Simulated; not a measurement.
[Mn(NCS)6]2- (MnC6S6N6²⁻), relaxed as a quartet with UKS PBE-D4/def2-SVP, starting from the GFN2-xTB (ALPB water) geometry. Force threshold 0.03 eV/Å.

A multiply charged anion in the gas phase is held together partly by the finite basis. The highest occupied level of the charge -2 quartet lies above zero (up to 0.18 eV). The electron is either unbound and held by the finite basis, or the level is raised by self-interaction error.

Start:

```xyz
19

Mn    0.000    0.000   -0.006
N    -0.519   -0.326    1.776
C    -0.850   -0.537    2.885
S    -1.292   -0.818    4.373
N     0.520    0.327   -1.787
C     0.852    0.539   -2.895
S     1.297    0.822   -4.382
N     1.554    0.872    0.607
C     2.527    1.417    0.981
S     3.829    2.152    1.485
N    -1.554   -0.871   -0.617
C    -2.528   -1.420   -0.983
S    -3.832   -2.157   -1.479
N    -0.930    1.639    0.023
C    -1.511    2.661    0.045
S    -2.291    4.033    0.073
N     0.930   -1.638   -0.033
C     1.509   -2.661   -0.033
S     2.287   -4.035   -0.034
```

```
step   energy (eV)  largest force component (eV/Å)  SCF passes
   1  -111415.3086                           2.027          53
   2  -111415.6287                           0.962          26
   3  -111415.6960                           0.224          27
   4  -111415.6979                           0.003          25
```

Force components are those of the run's own axes.

End:

```
atom    x (Å)    y (Å)    z (Å)
 Mn1   0.0001   0.0005  -0.0026
  N2  -0.5266  -0.3291   1.8013
  C3  -0.8589  -0.5392   2.9272
  S4  -1.3104  -0.8244   4.4596
  N5   0.5269   0.3304  -1.8069
  C6   0.8602   0.5410  -2.9324
  S7   1.3130   0.8269  -4.4643
  N8   1.5736   0.8844   0.6166
  C9   2.5587   1.4369   0.9994
 S10   3.8991   2.1885   1.5210
 N11  -1.5734  -0.8836  -0.6219
 C12  -2.5584  -1.4386  -1.0013
 S13  -3.8986  -2.1933  -1.5188
 N14  -0.9427   1.6593   0.0254
 C15  -1.5322   2.6958   0.0447
 S16  -2.3343   4.1063   0.0706
 N17   0.9426  -1.6583  -0.0290
 C18   1.5306  -2.6958  -0.0376
 S19   2.3308  -4.1076  -0.0509
```

By distances, no bond broke or formed. The bond that changes most is C6–S7, from 1.58 to 1.62 Å (atoms count from 1).

No frequencies were taken in this run, so the end may be a saddle point.

Run time 27 s (2 threads of AMD EPYC 7R13 on a shared host and a share (18 GiB) of an NVIDIA H100 80GB HBM3), peak host memory 1 GiB.
